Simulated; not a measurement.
Consider the formal exchange of groups at a C–Se bond: `C[Se][SiH2]S` + `OB[SiH3]` → `CB(O)[SiH3]` + `S[SiH2][SeH]`.

Isolated molecules relaxed with PBE0-D4/def2-TZVP; ΔE leaves out vibrations. CCSD(T)/CBS is the MP2 limit (def2-TZVPP, def2-QZVPP) plus CCSD(T) − MP2 in def2-TZVPP, frozen cores. Functionals use def2-TZVPP. B3LYP here is the variant with VWN-RPA as its local correlation; programs differ in this. For Se outer-core shells are correlated without core-valence functions, which leaves a few kJ/mol of doubt a bond. Scalar relativity is left out up to krypton. Each species was taken in one conformer, which may not be the lowest.

```csv
level,ΔE (kcal/mol),difference from CCSD(T)/CBS
PBE-D4,-12.7,-0.6
r2SCAN-D4,-13.6,-1.5
ωB97M-V,-12.9,-0.8
PBE0,-13.4,-1.3
B3LYP,-12.6,-0.5
MP2/def2-TZVPP,-11.4,0.7
SCS-MP2/def2-TZVPP,-10.9,1.2
CCSD/def2-TZVPP,-12.2,-0.1
HF/def2-QZVPP,-12.1,0.0
HF/CBS(def2),-12.1,0.0
CCSD(T)/CBS,-12.1,0
```

Largest T1 diagnostic among the species: 0.014.

CCSD(T)/CBS has its own doubt, a few kJ/mol and more with outer-core shells, so smaller differences from it don't rank the levels.

Wall times of runs on species here (7 to 11 atoms): PBE-D4/def2-TZVPP single point (4 runs), 1.8 to 3.7 s each; CCSD(T)/def2-TZVPP single point (4 runs), 23 s to 4.9 min each. They ran on 2 to 4 threads of Arm Neoverse V1 or Intel Xeon Platinum 8259CL. The hosts were shared with other jobs. The program was a development build.
